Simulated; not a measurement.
Species: As4+. Configuration: [Ar] 3d10 4s1. Calculated with a radial shooting solver on a logarithmic mesh with Libxc functionals: non-relativistic Kohn-Sham, PBE, spin-polarised, spherical densities, point nucleus; open shells are filled with parallel spins first.

Normalised radial functions P(r) = r R(r), r in bohr:

```
   r/bohr * 3s up, o 3d down, + 4s down (the largest magnitude, 1.43, reaches the edge; | marks zero, & curves that meet)
 0.001983                             o+*
 0.002254                             o+*
 0.002582                             o+*
 0.002935                             o+*
 0.003362                             o+ *
 0.003821                             o+ *
 0.004378                             o+ *
 0.004976                             o+  *
 0.005701                             o+  *
 0.006479                             o + *
 0.007423                             o +  *
 0.008437                             o +  *
 0.009666                             o +   *
  0.01099                             o +   *
  0.01259                             o  +   *
  0.01431                             o  +   *
  0.01639                             o  +    *
  0.01863                             o  +    *
  0.02134                             o  +    *
  0.02426                             o  +    *
  0.02757                             o  +    *
  0.03158                             o  +    *
   0.0359                             o  +   *
  0.04113                             o +   *
  0.04674                             |o+ *
  0.05355                             |&*
  0.06086                             &o
  0.06973                          * +| o
  0.07925                       *   + | o
   0.0908                    *     +  |  o
   0.1032                  *      +   |   o
   0.1182                *       +    |    o
   0.1344              *         +    |     o
    0.154               *        +    |       o
    0.175                *        +   |         o
   0.2005                    *     +  |           o
   0.2278                        *   +|             o
    0.261                             |+*              o
   0.2967                             |   +   *          o
   0.3399                             |     +        *     o
   0.3863                             |       +            *o
   0.4391                             |       +              o *
    0.503                             |       +              o   *
   0.5717                             |     +               o    *
    0.655                             |  +                 o   *
   0.7444                             +                  o *
   0.8529                        +    |               o*
   0.9694                    +        |           * o
    1.111                +            |       *  o
    1.262              +              |    *   o
    1.446            +                |  *  o
    1.644             +               |*  o
    1.883              +              |* o
     2.14                 +           * o
    2.452                    +        *o
    2.787                       +     &
    3.193                         +   &
    3.629                           + &
    4.157                            +&
    4.725                             &
    5.413                             &
    6.153                             &
```

3s up: eigenvalue -233.98 eV, 2 radial nodes at r = 0.0605, 0.253 bohr, <r> = 0.609 bohr, 90 % of the charge inside 0.908 bohr. 3d down: eigenvalue -91.245 eV, 0 radial nodes, <r> = 0.662 bohr, 90 % of the charge inside 1.10 bohr. 4s down (empty): eigenvalue -55.128 eV, 3 radial nodes at r = 0.0602, 0.245, 0.739 bohr, <r> = 1.69 bohr, 90 % of the charge inside 2.45 bohr.

Timing: the calculation behind this took 4.6 s of wall time on one thread (processor not recorded).
